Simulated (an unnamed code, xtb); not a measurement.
# CH9PSSi2: 4 structures ranked

4 gas-phase structures of CH9PSSi2, from a drawn sample of its isomers (lower ones may exist). Each was relaxed with GFN2-xTB; where two conformers were screened, the lower at r2SCAN-D4/def2-SVP is listed:

A. `CS[Si@H]([SiH3])P`, a singlet
B. `CS[SiH2]P[SiH3]`, a singlet
C. `CS[SiH2][SiH2]P`, a singlet
D. `[SiH3]SC[SiH2]P`, a singlet

**Question.** Make a reasoned guess at their ranking by r2SCAN-D4/def2-SVP single-point energy.

**Answer.** Calculated order at r2SCAN-D4/def2-SVP: B (0.0), A (5.2), C (6.3), D (10.1) kcal/mol.

Energies above the lowest of each column, in kcal/mol; the last columns are at PBE0-D3(BJ)/def2-SVP geometries:

```csv
structure,GFN2-xTB,HF/STO-3G,r2SCAN-D4/def2-SVP,PBE0-D3(BJ)/def2-SVP,CCSD(T)/def2-SVP + ΔMP2/def2-TZVPP
B,0.0,0.0,0.0,0.0,0.0
A,14.4,1.4,5.2,4.6,5.3
C,13.8,1.2,6.3,6.1,6.7
D,8.6,7.4,10.1,11.5,9.3
```

Every level run on B puts it lowest or level with the lowest. Flexible structures stand in one conformer each, not always the lowest. ΔMP2 is the change of the MP2 energy from the smaller to the larger basis.

Over these structures GFN2-xTB departs from r2SCAN-D4/def2-SVP by 4.5 kcal/mol on average once a common shift is removed. The r2SCAN-D4/def2-SVP energy: about 2.1 s on a shared host. (unnamed code, xtb 6.7.1.)

Hardware for the timed runs behind this: 4 threads of Arm Neoverse V1. The machines were shared, and the unnamed code was a development build.
